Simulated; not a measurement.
At23+, configuration [Kr] 4d10 4f14 5s2. All-electron calculation, non-relativistic Kohn-Sham, PBE, spin-polarised, spherical densities, point nucleus; relativity is left out, which matters for an element this heavy. Program: a radial shooting solver on a logarithmic mesh with Libxc functionals.

Unscreened Slater integrals over Kohn-Sham orbitals (eV). They are taken over the spin-up orbitals.

\begin{tabular}{lr}
integral & value \\ \hline
F0(5s,5s) & 31.081 \\
F0(5s,4f) & 37.846 \\
G3(5s,4f) & 3.7312 \\
F0(5s,4d) & 37.730 \\
G2(5s,4d) & 3.7053 \\
F0(5s,4p) & 37.708 \\
G1(5s,4p) & 3.4524 \\
F0(4f,4f) & 62.545 \\
F2(4f,4f) & 32.265 \\
F4(4f,4f) & 20.832 \\
F6(4f,4f) & 15.168 \\
F0(4f,4d) & 61.167 \\
F2(4f,4d) & 30.510 \\
F4(4f,4d) & 19.778 \\
G1(4f,4d) & 33.420 \\
G3(4f,4d) & 22.224 \\
G5(4f,4d) & 16.079 \\
F0(4f,4p) & 60.980 \\
F2(4f,4p) & 30.662 \\
G2(4f,4p) & 25.125 \\
G4(4f,4p) & 18.085 \\
F0(4d,4d) & 60.665 \\
F2(4d,4d) & 31.098 \\
F4(4d,4d) & 21.006 \\
F0(4d,4p) & 60.473 \\
F2(4d,4p) & 31.234 \\
G1(4d,4p) & 38.785 \\
G3(4d,4p) & 24.738 \\
F0(4p,4p) & 60.420 \\
F2(4p,4p) & 31.776 \\
\end{tabular}

Cost: the run behind this took 0.25 s (wall time) on one thread (processor not recorded).
